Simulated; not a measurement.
Problem. Valence configurations of Bh II (all share [Rn]). Calculated with a radial shooting solver on a logarithmic mesh with Libxc functionals: scalar-relativistic Kohn-Sham, PBE, spin-polarised, spherical densities, finite nucleus; open shells are filled with parallel spins first (spin-orbit coupling, left out, can overturn this in heavy ions); Fermi nuclear charge, rms radius 5.97 fm (estimated from 0.836 A^(1/3) + 0.57 fm). Order these by energy: 5f13 6d5 7s2; 5f13 6d4.5 7s2 7p0.5; 5f14 6d4 7s2; 5f13 6d4 7s1 7p2; 5f13 6d4 7s2 7p1; 5f13 6d5 7s1 7p1; 5f12 6d4 7s2 7p2; 5f14 6d4 7s1 7p1; 5f14 6d3 7s2 7p1; 5f14 6d3.5 7s2 7p0.5.

Solution. From the lowest, in eV above it: 5f14 6d4 7s2 0.000; 5f14 6d3.5 7s2 7p0.5 3.418; 5f14 6d4 7s1 7p1 5.920; 5f14 6d3 7s2 7p1 7.157; 5f13 6d5 7s2 33.501; 5f13 6d4.5 7s2 7p0.5 37.552; 5f13 6d5 7s1 7p1 39.405; 5f13 6d4 7s2 7p1 41.956; 5f13 6d4 7s1 7p2 48.508; 5f12 6d4 7s2 7p2 91.911. NIST lists [Rn] 5f14 6d4 7s2 as the ground configuration; this level of theory agrees among the configurations tried. The energies are those of spherical high-spin densities, not of single terms.

Run times: 10 timed runs behind this took 0.45 to 0.49 s of wall time each (median 0.47 s), on one thread of Arm Neoverse N1. The hosts were shared, so the times are rough.
